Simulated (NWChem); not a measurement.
AlH$_{3}$SOCl$_{2}$; SMILES of its parts S.[OH][Al]([Cl])[Cl]

```xyz
8

Al     0.2295     0.1369    -0.4321
Cl    -0.0584     2.0842     0.3801
Cl     1.8356    -0.9884     0.3982
O     -0.2400    -0.1613    -2.0611
H      0.2805     0.1874    -2.7959
S     -1.7290    -1.0739     0.5331
H     -2.6516    -0.5104    -0.2763
H     -1.6039    -2.1752    -0.2385
```
Atoms are numbered in this order, from 1.

The geometry was optimised at B3LYP/6-31G* (spherical d).

Question: Give the principal values of the shielding tensors (ppm) of Al1, Cl2, Cl3, O4, S6 from LDA (Slater exchange, VWN5)/pcSseg-1, GIAO (NWChem), with their diamagnetic and paramagnetic parts as GIAO splits them.

Answer: 
```csv
atom,σ11,σ22,σ33,isotropic,diamagnetic,paramagnetic
Al1,362.0,451.9,476.0,430.0,797.5,-367.5
Cl2,822.2,824.3,1032.8,893.1,1148.6,-255.5
Cl3,821.8,822.7,1031.8,892.1,1148.6,-256.5
O4,234.2,265.4,297.4,265.7,389.1,-123.4
S6,569.6,638.3,742.0,650.0,1057.0,-407.0
```
